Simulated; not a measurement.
Species: Ir3+. Configuration: [Kr] 4d10 4f14 5s1.5 5p6 5d6 5f0.5 (fractional occupations, a model configuration).

Method: scalar-relativistic Kohn-Sham, SOGGA, spin-polarised, spherical densities, point nucleus; open shells are filled with parallel spins first (spin-orbit coupling, left out, can overturn this in heavy ions); computed with a radial shooting solver on a logarithmic mesh with Libxc functionals.

Energy parts (eV):
total: -484844.37
kinetic: 539143.64
electron-nucleus: -1200689.60
Hartree: 185934.91
exchange-correlation: -9233.32

Orbitals (lengths in bohr, moments of r in powers of bohr; r(max) is where P^2 peaks; r(90%) holds 90 % of the orbital's charge):
| orbital | occ. | eigenvalue (eV) | r(max) | <r^4> | <1/r> | r(90%) |
|---|---|---|---|---|---|---|
| 1s up | 1 | -76149.41 | 0.01082 | 4.809e-07 | 92.22 | 0.0318 |
| 1s down | 1 | -76149.32 | 0.01082 | 4.809e-07 | 92.22 | 0.0318 |
| 2s up | 1 | -13352.46 | 0.06230 | 0.00007123 | 21.60 | 0.114 |
| 2s down | 1 | -13352.11 | 0.06230 | 0.00007123 | 21.60 | 0.114 |
| 2p up | 3 | -11604.99 | 0.05139 | 0.00005704 | 19.36 | 0.108 |
| 2p down | 3 | -11604.70 | 0.05138 | 0.00005704 | 19.36 | 0.108 |
| 3s up | 1 | -3151.579 | 0.1757 | 0.002593 | 8.003 | 0.279 |
| 3s down | 1 | -3151.399 | 0.1757 | 0.002593 | 8.003 | 0.279 |
| 3p up | 3 | -2640.730 | 0.1745 | 0.002825 | 7.336 | 0.286 |
| 3p down | 3 | -2640.538 | 0.1745 | 0.002824 | 7.336 | 0.286 |
| 3d up | 5 | -2078.591 | 0.1421 | 0.002174 | 6.917 | 0.269 |
| 3d down | 5 | -2078.317 | 0.1421 | 0.002174 | 6.917 | 0.269 |
| 4s up | 1 | -701.7345 | 0.3972 | 0.05922 | 3.419 | 0.607 |
| 4s down | 1 | -701.3428 | 0.3973 | 0.05918 | 3.419 | 0.607 |
| 4p up | 3 | -534.1934 | 0.4175 | 0.07913 | 3.095 | 0.654 |
| 4p down | 3 | -533.8006 | 0.4176 | 0.07897 | 3.095 | 0.654 |
| 4d up | 5 | -328.5583 | 0.4263 | 0.1121 | 2.766 | 0.715 |
| 4d down | 5 | -328.0832 | 0.4263 | 0.1114 | 2.767 | 0.714 |
| 5s up | 1 | -135.6514 | 0.8898 | 1.633 | 1.383 | 1.39 |
| 5s down | 0.5 | -132.8987 | 0.8862 | 1.601 | 1.393 | 1.38 |
| 4f up | 7 | -99.9268 | 0.3948 | 0.2610 | 2.316 | 0.868 |
| 4f down | 7 | -99.2005 | 0.3946 | 0.2509 | 2.325 | 0.861 |
| 5p up | 3 | -91.9180 | 0.9998 | 2.962 | 1.180 | 1.62 |
| 5p down | 3 | -88.6818 | 0.9947 | 2.921 | 1.189 | 1.61 |
| 5d up | 5 | -41.8441 | 1.255 | 10.82 | 0.8630 | 2.24 |
| 5d down | 1 | -38.2990 | 1.249 | 11.53 | 0.8602 | 2.28 |
| 5f up | 0.5 | -11.6250 | 3.258 | 474.5 | 0.3196 | 5.86 |

The highest occupied level is 5f up at -11.625 eV. Spin moment in Bohr magnetons: 5. Summed over all electrons, <r^2> = 44.02 bohr^2, which gives a Langevin (diamagnetic) susceptibility term of -34.9 x 10^-6 cm^3/mol. The density falls to 0.001 e/bohr^3 at r = 3.72 bohr.

The run behind this took 0.32 s (wall time) on one thread (processor not recorded).
